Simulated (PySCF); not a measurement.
`Br[C@@H]1[SiH2]C12CC2`, C₄H₇BrSi

Molfile (atoms numbered from 1):
```
C4H7BrSi
     RDKit          3D

 13 14  0  0  0  0  0  0  0  0999 V2000
    1.3059    2.1626   -1.2319 Br  0  0  0  0  0  0  0  0  0  0  0  0
    0.9497    0.9641    0.2719 C   0  0  2  0  0  0  0  0  0  0  0  0
    1.6566   -0.8114    0.3193 Si  0  0  0  0  0  4  0  0  0  0  0  0
   -0.0614   -0.1329    0.0493 C   0  0  0  0  0  0  0  0  0  0  0  0
   -1.1864   -0.1865   -0.9266 C   0  0  0  0  0  0  0  0  0  0  0  0
   -1.4687   -0.2000    0.5451 C   0  0  0  0  0  0  0  0  0  0  0  0
    0.8291    1.5755    1.1588 H   0  0  0  0  0  0  0  0  0  0  0  0
    2.0182   -1.3202    1.6286 H   0  0  0  0  0  0  0  0  0  0  0  0
    2.3997   -1.2410   -0.8479 H   0  0  0  0  0  0  0  0  0  0  0  0
   -1.3420   -1.0937   -1.4920 H   0  0  0  0  0  0  0  0  0  0  0  0
   -1.4044    0.7135   -1.4852 H   0  0  0  0  0  0  0  0  0  0  0  0
   -1.8866    0.6893    0.9961 H   0  0  0  0  0  0  0  0  0  0  0  0
   -1.8141   -1.1188    0.9967 H   0  0  0  0  0  0  0  0  0  0  0  0
  1  2  1  0
  2  3  1  0
  3  4  1  0
  4  5  1  0
  5  6  1  0
  4  2  1  0
  6  4  1  0
  2  7  1  1
  3  8  1  0
  3  9  1  0
  5 10  1  0
  5 11  1  0
  6 12  1  0
  6 13  1  0
M  END
```

The calculation used GIAO B3LYP/pcseg-1 magnetisability, rotational g tensor and spin-rotation constants, non-relativistic, gas phase in PySCF. Geometry: GFN2-xTB.

The calculation is non-relativistic, which matters for the atoms heavier than Zn.

Task: Give the nuclear spin-rotation constants along the inertial axes (H = +C I·J) beside the isotropic shieldings.

Result: Rotational constants 2.8629, 1.2419, 0.9606 GHz. A star marks the isotopologue with that one atom substituted, in its own axes.
| atom | isotope | Caa (kHz) | Cbb (kHz) | Ccc (kHz) | mean (kHz) | σ (ppm) |
| --- | --- | --- | --- | --- | --- | --- |
| Br1 | 79Br | 1.319 | 2.545 | 1.559 | 1.808 | 2221.2 |
| H7 | 1H | -0.331 | -0.118 | 0.041 | -0.136 | 28.4 |
| H8 | 1H | -0.164 | -0.059 | -0.064 | -0.095 | 28.6 |
| H9 | 1H | -0.258 | -0.102 | 0.000 | -0.120 | 28.7 |
| H10 | 1H | -0.245 | -0.136 | -0.008 | -0.130 | 30.7 |
| H11 | 1H | -0.097 | -0.068 | -0.106 | -0.090 | 30.4 |
| H12 | 1H | -0.317 | -0.089 | -0.023 | -0.143 | 30.8 |
| H13 | 1H | 0.040 | -0.135 | -0.105 | -0.067 | 30.7 |
| C2 | 13C* | 0.453 | 0.229 | 0.188 | 0.290 | 143.8 |
| Si3 | 29Si* | -1.420 | -0.773 | -0.358 | -0.850 | 459.9 |
| C4 | 13C* | 0.220 | 0.297 | 0.090 | 0.202 | 172.3 |
| C5 | 13C* | 0.284 | 0.158 | 0.159 | 0.200 | 175.6 |
| C6 | 13C* | 0.348 | 0.151 | 0.152 | 0.217 | 173.1 |

For the geometry as given, no vibrational averaging.

Cost: the PySCF run behind this (13 atoms in its input) needed 36 s of wall time on one thread of Arm Neoverse N1, with a peak memory of 0.88 GiB. The host was shared with other jobs.
